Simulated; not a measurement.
The numbers below are computed, except where a source is named.
Hs V, configuration [Rn] 5f14 6d4.

Level of theory: scalar-relativistic Kohn-Sham, PBE, spin-polarised, spherical densities, finite nucleus; open shells are filled with parallel spins first (spin-orbit coupling, left out, can overturn this in heavy ions); Fermi nuclear charge, rms radius 5.97 fm (estimated from 0.836 A^(1/3) + 0.57 fm) (a radial shooting solver on a logarithmic mesh with Libxc functionals).

Energy parts (eV):
| part | energy |
|---|---|
| total | -1157075.68 |
| kinetic | 1486048.81 |
| electron-nucleus | -3038626.37 |
| Hartree | 412783.96 |
| exchange-correlation | -17282.09 |

Orbitals (lengths in bohr, moments of r in powers of bohr; <r^-3> diverges for s and p1/2):
| orbital | occ. | eigenvalue (eV) | <r^-3> |
|---|---|---|---|
| 1s up | 1 | -174168.1 | - |
| 1s down | 1 | -174168.2 | - |
| 2s up | 1 | -34860.27 | - |
| 2s down | 1 | -34860.14 | - |
| 2p up | 3 | -26871.34 | 97440 |
| 2p down | 3 | -26871.21 | 97440 |
| 3s up | 1 | -9272.939 | - |
| 3s down | 1 | -9272.895 | - |
| 3p up | 3 | -7128.830 | 25240 |
| 3p down | 3 | -7128.785 | 25240 |
| 3d up | 5 | -5722.329 | 2337 |
| 3d down | 5 | -5722.239 | 2337 |
| 4s up | 1 | -2618.564 | - |
| 4s down | 1 | -2618.458 | - |
| 4p up | 3 | -1923.536 | 7201 |
| 4p down | 3 | -1923.442 | 7201 |
| 4d up | 5 | -1387.722 | 625.6 |
| 4d down | 5 | -1387.609 | 625.6 |
| 4f up | 7 | -874.9894 | 146.4 |
| 4f down | 7 | -874.8818 | 146.4 |
| 5s up | 1 | -681.0860 | - |
| 5s down | 1 | -680.8239 | - |
| 5p up | 3 | -452.6296 | 1990 |
| 5p down | 3 | -452.4071 | 1989 |
| 5d up | 5 | -261.4048 | 150.0 |
| 5d down | 5 | -261.1890 | 150.0 |
| 5f up | 7 | -86.1492 | 23.36 |
| 5f down | 7 | -85.5929 | 23.60 |
| 6s up | 1 | -147.9739 | - |
| 6s down | 1 | -146.7626 | - |
| 6p up | 3 | -90.3775 | 358.6 |
| 6p down | 3 | -88.0468 | 370.7 |
| 6d up | 4 | -45.5214 | 16.80 |
| 6d down | 0 | -42.3939 | 17.09 |
| 6f up | 0 | -18.5523 | 0.9221 |
| 7s up | 0 | -43.6018 | - |
| 7s down | 0 | -40.8303 | - |
| 7p up | 0 | -30.5514 | 68.27 |

The highest occupied level is 6d up at -45.521 eV. Summed over all electrons, <r^2> = 47.75 bohr^2, which gives a Langevin (diamagnetic) susceptibility term of -37.8 x 10^-6 cm^3/mol. For comparison, the ionisation energy in NIST's Atomic Spectra Database is 51.2 eV (semi-empirical). In exact Kohn-Sham theory the highest level is minus the ionisation energy, but local and semilocal functionals leave it too shallow, through self-interaction and a potential that decays too fast; potentials with the right tail come closer. The electron density at the nucleus is 2.821e+07 e/bohr^3 (large components only). The spin density at the nucleus is -164.8 e/bohr^3 (1s -0.7, 2s -9.8, 3s 3.5, 4s 6.0, 5s 1.2, 6s -165.0).

The calculation behind this needed 0.35 s of wall time on one thread (processor not recorded).
